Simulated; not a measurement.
Two structures of CH₉ClSi₂, closed shell, reached by relaxing down either side of one saddle point (PBE0-D4/def2-TZVP). Energies are electronic, without zero-point energy. Basis: def2-TZVPP and def2-QZVPP; cores frozen in the correlated methods. Extrapolation: Hartree–Fock as exp(−7.88 √X), correlation as X^−2.97. First:

```tsv
atom	x (Å)	y (Å)	z (Å)
Si1	0.7107	-1.5543	-0.2105
Cl2	2.6019	-0.9419	0.3346
H3	0.8177	-2.9621	-0.6652
H4	0.2869	-0.7043	-1.3510
C5	-0.4449	-1.3882	1.2324
H6	0.6694	1.8787	0.1645
Si7	-0.3807	2.3242	-0.7863
H8	-1.4520	-1.7005	0.9422
H9	-0.4906	-0.3524	1.5741
H10	-0.1154	-2.0137	2.0644
H11	-1.6101	1.5180	-0.5702
H12	0.0946	2.1386	-2.1797
H13	-0.6875	3.7578	-0.5493
```

Second:

```
13
angstrom
Si -0.4255 -0.8124 -0.7002
Cl 2.9815 0.3487 1.2741
H 0.8211 -1.3699 -1.2939
H -1.5743 -1.3011 -1.5147
C -0.6144 -1.3418 1.0869
H 2.1889 1.1310 0.6325
Si -0.3724 1.5193 -0.9289
H -0.6714 -2.4305 1.1553
H -1.5253 -0.9248 1.5216
H 0.2381 -1.0081 1.6817
H -1.5791 2.1504 -0.3283
H -0.2775 1.9261 -2.3563
H 0.8104 2.1129 -0.2298
```

(1) Which bonds change from the first to the second?

(2) Give the saddle point's structure and its height above each. (Judge from chemistry; the value comes from the calculation.)

T1 diagnostic: at most 0.013.

## Answers

(1) CH₅ClSi ([CH3][SiH2][Cl]) + SiH₄ → CH₈Si₂ ([CH3][SiH2][SiH3]) + HCl; bonds formed: Si1–Si7, Cl2–H6; bonds broken: Si1–Cl2, H6–Si7.

(2) The calculation gives: 60.23 kcal/mol above the first and 36.18 kcal/mol above the second (CCSD(T) at an estimated basis limit (MP2 extrapolated from triple and quadruple zeta, plus CCSD(T) − MP2 in triple zeta)).
```xyz
13
angstrom
Si 0.1528 -0.7323 -0.3653
Cl 2.2597 0.1562 0.9898
H 1.1626 -1.3951 -1.2087
H -1.0650 -0.5940 -1.2487
C -0.4537 -1.4682 1.2228
H 0.9349 0.7483 -0.0000
Si -0.1750 1.7550 -0.8831
H -1.2581 -2.1781 1.0112
H -0.8480 -0.6826 1.8710
H 0.3642 -1.9582 1.7489
H -1.5382 1.8349 -0.3104
H -0.1789 1.5899 -2.3539
H 0.6428 2.9238 -0.4737
```

Labels in which every atom is bracketed show which atoms are joined, not bond orders.

For scale, one of the runs: CCSD(T)/def2-TZVPP, 283 basis functions, launched by `dft run in.yaml --threads 8 --pin off --events-out ev --progress --plain --max-ram 19148MiB`. The run took 44 s on 8 CPU threads of an Intel Xeon Platinum 8375C (shared host), with 7.6 GiB of host memory at its peak.
